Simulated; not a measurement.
`O[SiH2]C[SiH](O)F` + `O[SiH2][SiH3]` → `O[SiH2]O[SiH2][SiH3]` + `C[SiH](O)F`  (ligand exchange at the Si–C bond)

Computed with an electronic-structure code on PBE0-D4/def2-TZVP structures; ΔE is electronic, products minus reactants. CCSD(T)/CBS adds triple-zeta CCSD(T) − MP2 to the extrapolated MP2 energy (def2 sets, frozen cores). DFT in def2-TZVPP. Each species was taken in one conformer, which may not be the lowest.

```tsv
level	ΔE (kcal/mol)	difference from CCSD(T)/CBS
PBE-D4	-22.1	3.4
PBE0-D4	-23.3	2.2
ωB97X-V	-25.1	0.4
ωB97M-V	-24.7	0.8
B2PLYP	-26.7	-1.2
PBE	-22.5	3.0
PBE0	-23.6	1.9
HF/def2-TZVPP	-31.4	-5.9
CCSD(T)/def2-TZVPP	-25.4	0.1
CCSD/CBS(def2)	-26.4	-0.9
CCSD(T)/CBS	-25.5	0
```

Largest T1 diagnostic among the species: 0.012.

The D4 term adds +0.7 kcal/mol with B3LYP and +0.3 kcal/mol with PBE0; it sums over pairs of atoms, weighted by their polarisabilities, and B3LYP, whose exchange is more repulsive, gets the larger term. In def2-TZVPP, CCSD(T) changes the Hartree–Fock value by +6.0 kcal/mol (the triples alone add +0.9 kcal/mol) and MP2 changes it by +5.9 kcal/mol.

B3LYP here is the variant with VWN-RPA as its local correlation; programs differ in this.

CCSD(T)/CBS has its own doubt, a few kJ/mol and more with outer-core shells, so smaller differences from it don't rank the levels.

Wall times of runs on species here (9 to 13 atoms): PBE-D4/def2-TZVPP single point (4 runs), 2.2 to 4.5 s each on 2 to 4 threads, plus one NVIDIA H100 GPU for one of the runs; PBE0-D4/def2-TZVP vibrational analysis (2 runs), 80 s to 1.8 min each on 2 threads. They ran on AMD EPYC 7R13 or Intel Xeon Platinum 8581C (where recorded). Some hosts and some GPUs were shared with other jobs. The program was a development build.
